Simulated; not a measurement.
Cost and result up the ladder for the cluster Si4C (5 atoms). The state is a singlet with charge 0. Geometry: B3LYP-D4/def2-SVP.

Cartesian coordinates in Å:
```
Si -0.541 0.262 1.290
Si -2.129 -1.159 0.410
Si -0.301 -0.609 -0.893
Si 2.151 0.937 -0.914
C 0.819 0.569 0.106
```

The program on 4 threads of Arm Neoverse V1 on a shared host. Times are rough, and most runs start from the orbitals of an earlier one. No level here is sound enough to serve as a yardstick. Binding counts from free atoms at the same level (Si triplet, C triplet; other spins of the atoms weren't run), without zero-point energy or a counterpoise term.

B3LYP takes the VWN-RPA correlation. Correlated methods freeze 21 core orbitals. Another isomer (singlet) lies 0.41 eV lower at PBE0-D4/def2-TZVP; other spin states weren't run for this one.

Run but left out: HF/def2-TZVP (restricted singlet, unstable in another Hartree–Fock run and untested here).

Correlated methods converge slowly with the basis.

| level | functions | binding energy per atom (eV) | remarks |
| --- | --- | --- | --- |
| PBE-D4/def2-TZVP (with forces) | 179 | 3.85 | restricted SCF unstable in HF |
| PBE0-D4/def2-TZVP | 179 | 3.68 | restricted SCF unstable in HF |
| B3LYP-D4/def2-TZVP | 179 | 3.57 | restricted SCF unstable in HF |
| CCSD(T)/def2-TZVPP | 199 | 3.45 | large T1 (0.026), restricted SCF unstable |
| r2SCAN-D4/def2-TZVP | 179 | 3.69 | restricted SCF unstable in HF |

**Question.** Estimate how long each takes.

**Answer.** PBE-D4/def2-TZVP (with forces) 1.8 s; B3LYP-D4/def2-TZVP 2.4 s; PBE0-D4/def2-TZVP 2.8 s; r2SCAN-D4/def2-TZVP 3.6 s; CCSD(T)/def2-TZVPP 28 s. On shared hardware such times vary by a factor of up to 3.
